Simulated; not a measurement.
The plutonium ion Pu36+, configuration [Kr] 4d10 4f12 (the NIST ground configuration).

Calculated with a radial shooting solver on a logarithmic mesh with Libxc functionals: scalar-relativistic Kohn-Sham, PBE, spin-unpolarised, spherical densities, point nucleus.

Energy parts (eV):
part                       energy
total                  -786626.89
kinetic                 938284.78
electron-nucleus      -1929681.95
Hartree                 216820.40
exchange-correlation    -12050.11

Orbitals (lengths in bohr, moments of r in powers of bohr; r(max) is where P^2 peaks; r(90%) holds 90 % of the orbital's charge):
| orbital | occ. | eigenvalue (eV) | <r^2> | r(90%) | <r> | r(max) |
|---|---|---|---|---|---|---|
| 1s | 2 | -123648.8 | 0.0002455 | 0.0245 | 0.01320 | 0.007795 |
| 2s | 2 | -24296.67 | 0.003657 | 0.0866 | 0.05540 | 0.04665 |
| 2p | 6 | -20226.62 | 0.003313 | 0.0851 | 0.05197 | 0.04015 |
| 3s | 2 | -7058.107 | 0.02335 | 0.210 | 0.1427 | 0.1321 |
| 3p | 6 | -5933.215 | 0.02524 | 0.221 | 0.1475 | 0.1354 |
| 3d | 10 | -4999.362 | 0.02101 | 0.207 | 0.1341 | 0.1108 |
| 4s | 2 | -2648.081 | 0.1041 | 0.433 | 0.3040 | 0.2916 |
| 4p | 6 | -2272.313 | 0.1204 | 0.468 | 0.3260 | 0.3117 |
| 4d | 10 | -1911.826 | 0.1272 | 0.489 | 0.3332 | 0.3123 |
| 4f | 12 | -1542.349 | 0.1164 | 0.483 | 0.3182 | 0.2658 |

The highest occupied level is 4f at -1542.3 eV. For comparison, the ionisation energy in NIST's Atomic Spectra Database is 1500 eV (theoretical). In exact Kohn-Sham theory the highest level is minus the ionisation energy; the functional's error, spin-orbit coupling or QED terms that a run lacks, the filling of open shells and the uncertainty of a tabulated value can all part the two.

Beside tabulated values, note that spin-unpolarised runs miss the spin-polarisation part of the exchange energy of open shells, and scalar-relativistic runs lack spin-orbit coupling.

Cost: the calculation behind this needed 0.17 s (wall time) on one thread (processor not recorded).
